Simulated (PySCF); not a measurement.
H₃GaO₂Se, singlet, at a GFN2-xTB geometry (such geometries of metal compounds can be far from the true shape); M062X/6-31G, IEF-PCM(tetrahydrofuran) run with PySCF.

The PySCF input:
```python
from pyscf import gto, scf, dft, solvent

mol = gto.Mole()
mol.atom = '''
    Ga    0.30993095   -0.41313505    0.55241937
    O     1.81001882   -1.30946559    0.50506913
    H     2.42054750   -1.38633011   -0.22436879
    O    -0.58094586   -0.47736234    2.05184660
    H    -0.23356797   -0.98614078    2.78379170
    Se   -0.58565416    0.83187557   -1.17015617
    H    -1.71518113    1.19051160   -0.35443944
'''
mol.basis = '6-31g'
mol.verbose = 4
mol.build()

mf = dft.RKS(mol)
mf.xc = 'm062x'
mf = mf.PCM()
mf.with_solvent.method = 'IEF-PCM'
mf.with_solvent.eps = 7.4257
mf.kernel()
```

The log (banner, timings and long lists left out):

```
PySCF version 2.14.0

[INPUT] verbose = 4
[INPUT] num. atoms = 7
[INPUT] num. electrons = 84
[INPUT] charge = 0
[INPUT] spin (= nelec alpha-beta = 2S) = 0
[INPUT] symmetry False subgroup None
[INPUT] Mole.unit = angstrom
[INPUT] Symbol           X                Y                Z      unit          X                Y                Z       unit  Magmom
[...]
nuclear repulsion = 539.539280854504
number of shells = 38
number of NR pGTOs = 236
number of NR cGTOs = 78
basis = 6-31g
ecp = {}

******** <class 'pyscf.solvent._attach_solvent.PCMRKS'> ********
method = PCMRKS
initial guess = minao
damping factor = 0
level_shift factor = 0
DIIS = <class 'pyscf.scf.diis.CDIIS'>
diis_start_cycle = 1
diis_space = 8
diis_damp = 0
SCF conv_tol = 1e-09
SCF conv_tol_grad = None
SCF max_cycles = 50
direct_scf = True
direct_scf_tol = 1e-13
XC library pyscf.dft.libxc version 7.1.2
    S. Lehtola, C. Steigemann, M. J. T. Oliveira, and M. A. L. Marques,  SoftwareX 7, 1–5 (2018)
XC functionals = m062x
    Y. Zhao and D. G. Truhlar,  Theor. Chem. Acc. 120, 215 (2008)
    Y. Zhao and D. G. Truhlar,  Theor. Chem. Acc. 120, 215 (2008)
radial grids:
    Treutler-Ahlrichs [JCP 102, 346 (1995); DOI:10.1063/1.469408] (M4) radial grids

becke partition: Becke, JCP 88, 2547 (1988); DOI:10.1063/1.454033
pruning grids: <function nwchem_prune>
grids dens level: 3
symmetrized grids: False
atomic radii adjust function: <function treutler_atomic_radii_adjust>
small_rho_cutoff = 0
******** <class 'pyscf.solvent.pcm.PCM'> (In testing) ********

WARN: PCM is an experimental feature. It is still in testing.
Features and APIs may be changed in the future.

lebedev_order = 29 (302 grids per sphere)
eps = 7.4257
frozen = False
Set gradient conv threshold to 3.16228e-05
Initial guess from minao.
tot grids = 98920
PCM E_diel = -0.00111191065464866
Solvent Energy = -0.00111191065464866
init E= -4476.80919258149
[...]
PCM E_diel = -0.0269298039290792
Solvent Energy = -0.0269298039290792
cycle= 1 E= -4477.80129951246  delta_E= -0.992  |g|= 0.918  |ddm|= 2.81
[...]
PCM E_diel = -0.0123090173064917
Solvent Energy = -0.0123090173064917
cycle= 2 E= -4477.71603526979  delta_E= 0.0853  |g|= 1.16  |ddm|= 1.68
[...]
PCM E_diel = -0.0179582306113692
Solvent Energy = -0.0179582306113692
cycle= 3 E= -4477.96945042184  delta_E= -0.253  |g|= 0.0828  |ddm|= 0.937
[...]
PCM E_diel = -0.0180011489355051
Solvent Energy = -0.0180011489355051
cycle= 4 E= -4477.97052643709  delta_E= -0.00108  |g|= 0.0221  |ddm|= 0.092
[...]
PCM E_diel = -0.0179653610836395
Solvent Energy = -0.0179653610836395
cycle= 5 E= -4477.97059222051  delta_E= -6.58e-05  |g|= 0.00342  |ddm|= 0.0228
[...]
PCM E_diel = -0.0179705041681176
Solvent Energy = -0.0179705041681176
cycle= 6 E= -4477.97059441642  delta_E= -2.2e-06  |g|= 0.00287  |ddm|= 0.00624
[...]
PCM E_diel = -0.017972842055885
Solvent Energy = -0.017972842055885
cycle= 7 E= -4477.97059607409  delta_E= -1.66e-06  |g|= 0.000356  |ddm|= 0.00248
[...]
PCM E_diel = -0.0179779716184253
Solvent Energy = -0.0179779716184253
cycle= 8 E= -4477.97059613657  delta_E= -6.25e-08  |g|= 0.000119  |ddm|= 0.000926
[...]
PCM E_diel = -0.0179780243275203
Solvent Energy = -0.0179780243275203
cycle= 9 E= -4477.97059614168  delta_E= -5.11e-09  |g|= 5.28e-05  |ddm|= 0.000228
[...]
PCM E_diel = -0.0179781922962752
Solvent Energy = -0.0179781922962752
cycle= 10 E= -4477.97059614209  delta_E= -4.08e-10  |g|= 5.65e-06  |ddm|= 5.18e-05
[...]
PCM E_diel = -0.0179782910914407
Solvent Energy = -0.0179782910914407
Extra cycle  E= -4477.97059614211  delta_E= -2.27e-11  |g|= 3.02e-06  |ddm|= 1.75e-05
converged SCF energy = -4477.97059614211
```
